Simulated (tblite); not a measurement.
Calculated harmonic vibrations of the isolated species, GFN2-xTB (tblite), most abundant isotopes, no scaling. Against measured fundamentals such values can be off by several per cent, at times by over 20. Modes of hydrogen on silicon can be 10 to 20 % off. One conformer each. Open shells enter through the occupations alone, without spin polarisation, and single modes of such species can be off by tens of per cent. Thermal functions are those of the rigid rotor and harmonic oscillator, without mixing of conformers.

**Question.** Order these by their heat capacity Cp at 298.15 K, highest first (J/(mol K)).
A. `[Si@@H]1([C@H]([C@@H]1F)C=C)C#C`
B. `C=NC1=CC=CC=C1[NH]` [radical]
C. `CC[C@@H](C)[C@H]1CO[SiH2]1`
D. `O=CC#CC1=CC[SiH2]1`
E. `C1O[Si](C)(C)C[C@H]1C`

**Answer.** E (173.1), C (167.8), A (155.0), D (145.7), B (136.0).

```tsv
SMILES	atoms	mass (u)	symmetry number	modes under 300 cm⁻¹	ZPE (kJ/mol)	S translation (J/(mol K))	S rotation	S vibration	S spin	S	Cp
C[C@H]1CO[Si](C)(C)C1	22	130.08	1	9	496.9	169.6	121.1	136.3	0.0	426.9	173.1
CC[C@@H](C)[C@H]1CO[SiH2]1	22	130.08	1	8	490.5	169.6	122.2	120.3	0.0	412.1	167.8
C#C[Si@@H]1[C@@H](F)[C@@H]1C=C	15	126.03	1	8	272.3	169.2	123.0	114.5	0.0	406.6	155.0
O=CC#CC1=CC[SiH2]1	14	122.02	1	6	239.7	168.8	122.6	112.6	0.0	404.0	145.7
C=Nc1ccccc1[NH]	16	119.06	1	4	316.6	168.5	119.2	72.2	5.8	365.7	136.0
```

Entropies and Cp are for 298.15 K and 1 bar.

Time and hardware: 5 timed runs behind this (GFN2-xTB harmonic vibrations; inputs of 14 to 22 atoms) took 0.45 to 1.6 s of wall time each (median 0.77 s), on one thread of various Arm Neoverse processors. The hosts were shared with other jobs, which can slow a run.
